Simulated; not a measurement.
Reactions of `[F][Ga]([SH])[Cl]`.

Calculated with an electronic-structure code (gas phase, PBE0-D4/def2-TZVP geometries, no zero-point term in ΔE). CCSD(T)/CBS is the MP2 limit (def2-TZVPP, def2-QZVPP) plus CCSD(T) − MP2 in def2-TZVPP, frozen cores. This one scheme is used for every species, atoms too. No spin–orbit coupling; open shells (•) take unrestricted orbitals. Spin–orbit coupling would lower the free atoms: a little for F. def2 core potentials past Kr. For Ga, Sn outer-core shells are correlated without core-valence functions, so the limit isn't a true one: a few kJ/mol of doubt a bond, and 10 to 20 or more in all where bonds break to atoms. Scalar relativity is left out up to krypton. Each species was taken in one conformer, which may not be the lowest.

Problem. Order these by ΔE at CCSD(T)/CBS, lowest first. (An estimate is asked.)
A. `[F][Ga]([SH])[Cl]` + H₂ → `[F][GaH][SH]` + HCl
B. `[F][Ga]([SH])[Cl]` + NH₃ → `[NH2][Ga]([SH])[Cl]` + H–F
C. `[F][Ga]([SH])[Cl]` + H₂O → `[OH][Ga]([F])[SH]` + HCl
D. `[F][Ga]([SH])[Cl]` → `[F][Ga][Cl]`• + `[SH]`•
E. `[F][Ga]([SH])[Cl]` + `C[CH2][SnH2][SiH3]` → `[CH3][Ga]([F])[SH]` + `[SiH3][SnH2][CH2]Cl`
F. `[F][Ga]([SH])[Cl]` + H₂S → `[F][Ga]([SH])[SH]` + HCl
G. `[F][Ga]([SH])[Cl]` → F• + `[SH][Ga][Cl]`•

Solution. F (+21.1 kJ/mol), B (+31.5 kJ/mol), C (+56.5 kJ/mol), A (+88.0 kJ/mol), E (+127.0 kJ/mol), D (+367.7 kJ/mol), G (+544.7 kJ/mol).

Largest T1 diagnostic: 0.016, for `[F][Ga][Cl]`•.

Wall times of runs on species here (2 to 14 atoms): PBE0-D4/def2-TZVPP single point (17 runs), 0.05 to 6 s each on 2 to 4 threads, plus one NVIDIA H100 GPU for one of the runs; MP2/def2-QZVPP single point (7 runs), 3.8 to 22 s each on 2 to 4 threads, plus one NVIDIA H100 GPU for one of the runs. They ran on various AMD EPYC and Arm Neoverse processors (where recorded). Some hosts and some GPUs were shared, and the program was a development build.
